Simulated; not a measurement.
Kinetic energies: the exact non-interacting value of the Kohn-Sham orbitals and orbital-free approximations, as 100 (|E| - |E exact|)/|E exact|, negative where the magnitude is too small. Species: Mg5+ [He] 2s2 2p3; N [He] 2s2 2p3; Rn [Rn]; Yb63+ [He] 2s2 2p3. Calculated with a radial shooting solver on a logarithmic mesh with Libxc functionals: non-relativistic Kohn-Sham, PBE, spin-polarised, spherical densities, point nucleus. Every spin shell is full or empty, so the densities are truly spherical. Functionals are evaluated on that one density, not self-consistently.

functional,Mg5+,N,Rn,Yb63+
exact (hartree),186.756,54.3823,21865.8,7661.84
Thomas-Fermi,-8.46,-9.18,-4.49,-7.90
von Weizsacker,-26.31,-19.01,-65.46,-33.00
TF + vW,+65.23,+71.81,+30.05,+59.10
TF + vW/9,-0.27,-0.18,-0.66,-0.46
TF + vW/5,+6.28,+7.02,+2.41,+5.50
LC94,+0.10,+0.11,+0.04,-0.05
APBEK,+0.17,+0.19,+0.06,0.00
revAPBEK,+0.72,+0.83,+0.19,+0.47
Perdew 92,-0.26,-0.16,-0.65,-0.44
Thakkar,+0.06,+0.20,-0.78,-0.23
Pearson,-2.68,-3.19,-0.80,-2.52
LKT,+40.10,+44.93,+15.49,+35.83
PG1,+33.69,+37.99,+12.07,+29.99
DePristo-Kress,-0.47,-0.74,-0.18,-0.47
Ernzerhof,+1.03,+1.26,-0.45,+0.78

Cost: 4 timed runs behind this needed 0.12 to 0.42 s of wall time each, on one thread (processor not recorded).
